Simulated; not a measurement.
Reactions of CH$_{8}$FNOSi$_{2}$, SMILES `CO[SiH2]N[SiH2]F`.

Calculated with an electronic-structure code (gas phase, PBE0-D4/def2-TZVP geometries, no zero-point term in ΔE). CCSD(T)/CBS adds triple-zeta CCSD(T) − MP2 to the extrapolated MP2 energy (def2 sets, frozen cores). This one scheme is used for every species. Functionals use def2-TZVPP. B3LYP here is the variant with VWN-RPA as its local correlation; programs differ in this. Open shells (•) are unrestricted, without spin–orbit coupling. For Ge outer-core shells are correlated without core-valence functions, which leaves a few kJ/mol of doubt a bond. Scalar relativity is left out up to krypton. One conformer a species, not always the lowest.

```json
{"reaction": "`CO[SiH2]N[SiH2]F` → `CO[SiH2][NH]`• + `F[SiH2]`•", "PBE-D4 (kJ/mol)": "487", "B3LYP-D4 (kJ/mol)": "491", "B2PLYP (kJ/mol)": "499", "CCSD(T)/CBS(def2) (kJ/mol)": "523"}
{"reaction": "`CO[SiH2]N[SiH2]F` + CH₃NH₂ → `CN[SiH2]OC` + `N[SiH2]F`", "PBE-D4 (kJ/mol)": "0", "B3LYP-D4 (kJ/mol)": "1", "B2PLYP (kJ/mol)": "2", "CCSD(T)/CBS(def2) (kJ/mol)": "4"}
{"reaction": "`CO[SiH2]N[SiH2]F` → `CN([SiH2]O)[SiH2]F`", "PBE-D4 (kJ/mol)": "-18", "B3LYP-D4 (kJ/mol)": "-14", "B2PLYP (kJ/mol)": "-12", "CCSD(T)/CBS(def2) (kJ/mol)": "-18"}
{"reaction": "`CO[SiH2]N[SiH2]F` + `C#CNC` → `C#CN(C)[SiH2]F` + `CO[SiH2]N`", "PBE-D4 (kJ/mol)": "5", "B3LYP-D4 (kJ/mol)": "5", "B2PLYP (kJ/mol)": "6", "CCSD(T)/CBS(def2) (kJ/mol)": "5"}
{"reaction": "`CO[SiH2]N[SiH2]F` + CH₃NH₂ → `CO[SiH2]CN` + `N[SiH2]F`", "PBE-D4 (kJ/mol)": "69", "B3LYP-D4 (kJ/mol)": "77", "B2PLYP (kJ/mol)": "80", "CCSD(T)/CBS(def2) (kJ/mol)": "79"}
{"reaction": "`CO[SiH2]N[SiH2]F` + HCl → `F[SiH2]N[SiH2]Cl` + CH₃OH", "PBE-D4 (kJ/mol)": "-8", "B3LYP-D4 (kJ/mol)": "1", "B2PLYP (kJ/mol)": "1", "CCSD(T)/CBS(def2) (kJ/mol)": "0"}
{"reaction": "`CO[SiH2]N[SiH2]F` + `O[SiH2]F` → `F[SiH2]O[SiH2]F` + `CO[SiH2]N`", "PBE-D4 (kJ/mol)": "-43", "B3LYP-D4 (kJ/mol)": "-53", "B2PLYP (kJ/mol)": "-53", "CCSD(T)/CBS(def2) (kJ/mol)": "-51"}
{"reaction": "`CO[SiH2]N[SiH2]F` → `C[O]`• + `F[SiH2]N[SiH2]`•", "PBE-D4 (kJ/mol)": "466", "B3LYP-D4 (kJ/mol)": "474", "B2PLYP (kJ/mol)": "488", "CCSD(T)/CBS(def2) (kJ/mol)": "514"}
{"reaction": "`CO[SiH2]N[SiH2]F` + `N[SiH](O)F` → `O[SiH](F)N[SiH2]F` + `CO[SiH2]N`", "PBE-D4 (kJ/mol)": "1", "B3LYP-D4 (kJ/mol)": "2", "B2PLYP (kJ/mol)": "2", "CCSD(T)/CBS(def2) (kJ/mol)": "2"}
{"reaction": "`CO[SiH2]N[SiH2]F` + `[OH][GeH3]` → `CO[SiH2][O][GeH3]` + `N[SiH2]F`", "PBE-D4 (kJ/mol)": "-47", "B3LYP-D4 (kJ/mol)": "-56", "B2PLYP (kJ/mol)": "-56", "CCSD(T)/CBS(def2) (kJ/mol)": "-54"}
```

Largest T1 diagnostic: 0.019, for `C[O]`•.

Wall-clock times of runs on species here (2 to 14 atoms): PBE-D4/def2-TZVPP single point (22 runs), 0.25 to 5.5 s each on 2 to 4 threads, plus one NVIDIA H100 GPU for 5 of the runs; B3LYP-D4/def2-TZVPP single point (22 runs), 0.25 to 8 s each on 2 to 4 threads, plus one NVIDIA H100 GPU for 5 of the runs; CCSD(T)/def2-TZVPP single point (22 runs), 0.25 s to 6.1 min each on 2 to 4 threads, plus one NVIDIA H100 GPU for 7 of the runs; PBE0-D4/def2-TZVP vibrational analysis (15 runs), 1.5 s to 2.9 min each on 2 to 4 threads, plus one NVIDIA H100 GPU for one of the runs. They ran on various AMD EPYC, Arm Neoverse and Intel Xeon processors (where recorded). Some hosts and some GPUs were shared, so the times are rough. The program was a development build.
